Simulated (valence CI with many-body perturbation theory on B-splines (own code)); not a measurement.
## Bh³⁴⁺ in brief

Level of theory: configuration interaction combined with many-body perturbation theory (CI+MBPT): five valence electrons over a frozen Dirac-Fock core [Xe] 4f14, radial functions for each j: 7 s, 7 p, 8 d, 6 f, 4 g, 1 h, with the one-electron correlation potential Σ1 (screened to all orders), the two-electron term Σ2, the three-electron term Σ3, Breit, model QED; selected single and double excitations, second order for the rest, scaled by the run's own slope (own B-spline code, finite nucleus).

No measured spectrum was set against this ion. As an estimate, large intervals hold to a few tenths of a per cent, small ones and those within an open d or f shell to about a per cent. Among the levels kept, up to 270 cm⁻¹ of a level comes from second order outside the variational space, and about a tenth of that is noise between levels of different J, which matters for small intervals. Only levels of the ground parity were solved; by the run's estimate the other parity begins above the list, which can be wrong where configurations are misplaced.

Levels are named by their leading jj configuration (3d3/2^4 stands for four electrons in 3d with j = 3/2), which in mixed levels can hold well under half, so a name can repeat and another be missing.

Rates and lifetimes use the calculated energies. Strong lines usually hold to 10 to 20 %, long lifetimes can be off by a factor of two.

Q: What is the ground level?

A: (5d3/2^4 5d5/2) J=5/2, composition 26 % 5d⁵ ²D + 23 % 5d⁵ ⁴P + 19 % 5d⁵ ²F, g = 1.254.

Q: What is the ionisation energy?

A: 1127.4 eV; NIST lists 1126 ± 5 eV (theoretical).

Q: How well does LS coupling describe the low levels?

A: Among the lowest 20 levels the leading LS term, summed over configurations, holds 49 % on average. For single configurations the figures are 49 % in LS and 98 % in jj coupling. Terms mix most in the J = 5/2 level at 0 cm⁻¹, where the leading one holds 26 %.

Run time: the calculation behind this took 3.1 min of wall time on one thread of Arm Neoverse V1. The host was shared with other jobs.
